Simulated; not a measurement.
Effect of the nuclear size on the dubnium ion Db+, [Rn] 5f14 6d2 7s2. All-electron calculation, Dirac Kohn-Sham, LDA (Slater exchange, Perdew-Wang correlation), spin-unpolarised, spherical densities, finite nucleus; open shells fill j = l - 1/2 first; Fermi nuclear charge, rms radius 5.96 fm. Program: a radial shooting solver on a logarithmic mesh with Libxc functionals. The rms radius is varied about that value; shifts are against it.

rms radius (fm)  total energy shift (eV)  density at nucleus (e/bohr^3)  1s1/2 shift (meV)  2s1/2 shift (meV)  6s1/2 shift (meV)  6p1/2 shift (meV)  7s1/2 shift (meV)  6d3/2 shift (meV)  7p1/2 (empty) shift (meV)
5.1017                              -355                      2.111e+07            -131000             -25600              -99.5              -4.53              -9.29               5.94                       1.68
5.644                               -132                      1.951e+07             -48800              -9530              -37.0              -1.70              -3.45               2.21                      0.625
5.9599                                 0                      1.869e+07              0.000              0.000              0.000              0.000              0.000              0.000                      0.000
6.2937                               141                      1.791e+07              52200              10200               39.5               1.83               3.69              -2.36                     -0.666
6.8539                               383                      1.675e+07             141000              27500                107               4.99               9.97              -6.39                      -1.80

Slopes of the eigenvalues against <r^2> in GHz/fm^2, as finite differences over the two radii next to the reference (eigenvalue slopes, not the field-shift constants of lines): 1s1/2 3150000, 2s1/2 615000, 6s1/2 2390, 6p1/2 110, 7s1/2 223, 6d3/2 -143, 7p1/2 (empty) -40.2.

Timing: 5 timed runs behind this took 0.17 to 0.19 s of wall time each (median 0.18 s), on one thread (processor not recorded).
